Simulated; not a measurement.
Program: an electronic-structure code.

Input file:

```yaml
crystal:
  periodic: [false, false, false]
  atoms:
    - { symbol: O, position_ang: [-1.67831, 1.58184, -0.1473] }
    - { symbol: S, position_ang: [-0.79998, 0.90756, -1.38104] }
    - { symbol: S, position_ang: [1.07331, 0.69136, -0.60742] }
    - { symbol: Si, position_ang: [0.7916, -1.18909, 0.44264] }
    - { symbol: H, position_ang: [-1.63078, 2.54538, -0.1798] }
    - { symbol: H, position_ang: [-0.34017, -0.9956, 1.33648] }
    - { symbol: H, position_ang: [2.06274, -1.35865, 1.12372] }
    - { symbol: H, position_ang: [0.52159, -2.1828, -0.58729] }
basis:
  gaussian: { orbitals: STO-3G }
hamiltonian:
  xc: b3lyp
  dispersion: d4
neb:
  order_check: false
  images: 0
  f_tol: 0.05
  max_iterations: 8
  final_atoms:
    - { symbol: O, position_ang: [-1.67831, 1.58184, -0.1473] }
    - { symbol: S, position_ang: [-0.79998, 0.90756, -1.38104] }
    - { symbol: S, position_ang: [1.07331, 0.69136, -0.60742] }
    - { symbol: Si, position_ang: [1.97834, 2.49987, -1.40007] }
    - { symbol: H, position_ang: [-1.63078, 2.54538, -0.1798] }
    - { symbol: H, position_ang: [1.784, 2.45943, -2.84155] }
    - { symbol: H, position_ang: [3.36286, 2.36294, -0.98442] }
    - { symbol: H, position_ang: [1.2674, 3.6068, -0.77524] }
  initial_path:
    images:
      - { positions_ang: [[-1.67831, 1.58184, -0.1473], [-0.79998, 0.90756, -1.38104], [1.07331, 0.69136, -0.60742], [0.7916, -1.18909, 0.44264], [-1.63078, 2.54538, -0.1798], [-0.34017, -0.9956, 1.33648], [2.06274, -1.35865, 1.12372], [0.52159, -2.1828, -0.58729]] }
      - { positions_ang: [[-1.67581649, 1.85251424, -0.24341313], [-0.96801842, 0.86543853, -1.02783892], [0.94603264, 0.70938912, -0.37431005], [0.83595229, -1.25389698, 0.44649169], [-1.60393769, 2.60004279, -0.56649169], [-0.23795267, -1.24089327, 1.38849232], [2.14584829, -1.39841312, 1.03982615], [0.55789205, -2.13418131, -0.66276637]] }
      - { positions_ang: [[-1.67332298, 2.12318848, -0.33952625], [-1.13605685, 0.82331706, -0.67463785], [0.81875529, 0.72741824, -0.1412001], [0.88030459, -1.31870397, 0.45034338], [-1.57709539, 2.65470558, -0.95318339], [-0.13573534, -1.48618654, 1.44050464], [2.22895658, -1.43817624, 0.9559323], [0.5941941, -2.08556261, -0.73824273]] }
      - { positions_ang: [[-1.67082947, 2.39386273, -0.43563938], [-1.30409527, 0.78119559, -0.32143677], [0.69147793, 0.74544736, 0.09190985], [0.92465688, -1.38351095, 0.45419507], [-1.55025308, 2.70936837, -1.33987508], [-0.03351801, -1.73147981, 1.49251696], [2.31206487, -1.47793937, 0.87203845], [0.63049615, -2.03694392, -0.8137191]] }
      - { positions_ang: [[-1.67332298, 2.12318848, -0.33952625], [-1.13605685, 0.82331706, -0.67463785], [0.81875529, 0.72741824, -0.1412001], [1.27588459, -0.08905064, -0.16389329], [-1.57709539, 2.65470558, -0.95318339], [0.57232133, -0.33450988, 0.04782797], [2.66232991, -0.19764624, 0.25321896], [0.84279743, -0.15569595, -0.80089273]] }
      - { positions_ang: [[-1.67581649, 1.85251424, -0.24341313], [-0.96801842, 0.86543853, -1.02783892], [0.94603264, 0.70938912, -0.37431005], [1.62711229, 1.20540968, -0.78198164], [-1.60393769, 2.60004279, -0.56649169], [1.17816066, 1.06246006, -1.39686101], [3.01259496, 1.08264688, -0.36560052], [1.05509872, 1.72555203, -0.78806637]] }
      - { positions_ang: [[-1.67831, 1.58184, -0.1473], [-0.79998, 0.90756, -1.38104], [1.07331, 0.69136, -0.60742], [1.97834, 2.49987, -1.40007], [-1.63078, 2.54538, -0.1798], [1.784, 2.45943, -2.84155], [3.36286, 2.36294, -0.98442], [1.2674, 3.6068, -0.77524]] }
```

Launched with:

```bash
$ dft run input.yaml --threads 1 --pin off --max-ram 2048MiB --backend cpu --events-out ev --progress --plain --runs-dir out
```

Q: What does the program answer?

A: The input was rejected before any iteration.

```
Error: 2 input errors — fix all and re-run
  1. invalid value for `neb.images`: must be ≥ 1; got 0
  2. invalid value for `neb.initial_path`: its number of entries is 7 where neb.images is 0 — a listed band holds both endpoints and every movable image in path order, neb.images + 2 = 2 entries, and is never re-spaced: set neb.images to 5, or list 2 entries
```

The B3LYP-D4/STO-3G path search behind this (8 atoms in its input) lasted 0.04 s of wall time on one thread of Intel Xeon at 2.7 GHz. The host was shared, and the program was a development build.
